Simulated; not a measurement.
Md IV, 98 electrons, occupied as [Rn] 5f11 6d1 (not the ground configuration). Calculated with a radial shooting solver on a logarithmic mesh with Libxc functionals: scalar-relativistic Kohn-Sham, r2SCAN, spin-unpolarised, spherical densities, finite nucleus; meta-GGA in the generalised Kohn-Sham scheme; Fermi nuclear charge, rms radius 5.89 fm (estimated from 0.836 A^(1/3) + 0.57 fm).

Radial electron density D(r) = 4 pi r^2 rho(r):

r (bohr),D(r) (e/bohr)
0.002644,97.87
0.003078,109.9
0.003583,121.6
0.004171,132.3
0.004856,141.2
0.005653,147.6
0.006581,150.8
0.007662,150.5
0.00892,146.9
0.01038,141.0
0.01209,134.8
0.01407,130.8
0.01638,132.0
0.01907,140.2
0.0222,155.6
0.02585,175.2
0.03009,193.6
0.03503,203.8
0.04078,201.5
0.04748,187.6
0.05527,170.5
0.06486,161.7
0.07551,169.6
0.0879,188.0
0.1023,200.3
0.1191,191.6
0.1387,163.6
0.1615,136.2
0.188,129.6
0.2188,142.2
0.2547,150.6
0.2966,134.9
0.3452,100.3
0.4019,68.90
0.4679,55.03
0.5447,53.82
0.6341,52.12
0.7382,44.39
0.8594,34.05
1,25.40
1.165,19.21
1.356,14.23
1.579,9.685
1.838,5.806
2.139,3.013
2.491,1.360
2.899,0.5480
3.375,0.2029
3.929,0.06865
4.574,0.02007
5.325,0.004672
6.2,0.0008003

D(r) has 5 maxima, at r = 0.00702, 0.0368, 0.105, 0.251, 0.562 bohr, and minima at 0.0148, 0.0649, 0.181, 0.515 bohr, inside which lie 1.81, 10.67, 30.16, 63.62 electrons.

Time and hardware: the run behind this took 0.17 s (wall time) on one thread (processor not recorded).
